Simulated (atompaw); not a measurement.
## Plane-wave convergence, PAW (atompaw) potential for hydrogen (H)

atompaw 4.2.0.5 input, output lines left out:

```
H 1
GGA-PBE loggrid 1500 logderivrange -2 5 176
1 0 0 0 0 0
1 0 1
0 0 0
v
0
1.55 1.25 1.45 1.30
y
1.85
n
bloechl sinc
bessel
```

The pseudo-atom Hamiltonian at the reference potential is diagonalised in spherical Bessel functions j_l(qr) that vanish at 20 bohr, with q² up to the cutoff. All-electron valence levels (Ry): 1s -0.4772.

Task: How do the lowest levels (Ry) of each channel move with the cutoff, and are there ghosts?

Result:

| cutoff (Ry) | s #1 | p #1 | p #2 | d #1 | f #1 | f #2 | Σ f·Δε (mRy) |
| --- | --- | --- | --- | --- | --- | --- | --- |
| 8 | -0.4579 | 0.0295 | 0.1004 | 0.0770 | 0.1190 | 0.2589 | 19.3 |
| 10 | -0.4664 | 0.0295 | 0.1004 | 0.0770 | 0.1190 | 0.2589 | 10.8 |
| 12 | -0.4715 | 0.0295 | 0.1004 | 0.0770 | 0.1190 | 0.2589 | 5.7 |
| 15 | -0.4743 | 0.0295 | 0.1004 | 0.0770 | 0.1190 | 0.2589 | 2.9 |
| 18 | -0.4763 | 0.0295 | 0.1004 | 0.0770 | 0.1190 | 0.2589 | 0.9 |
| 21 | -0.4768 | 0.0295 | 0.1004 | 0.0770 | 0.1190 | 0.2589 | 0.4 |
| 25 | -0.4770 | 0.0295 | 0.1004 | 0.0770 | 0.1190 | 0.2589 | 0.2 |
| 400 | -0.4772 | 0.0295 | 0.1004 | 0.0770 | 0.1190 | 0.2589 | 0.0 |

Result: no extra level below or beside the all-electron valence levels (s, p, d, f tested); 10 mRy is reached at 12 Ry and 1 mRy at 18 Ry.

The atompaw run behind this took 0.29 s (wall time) on one thread (processor not recorded).
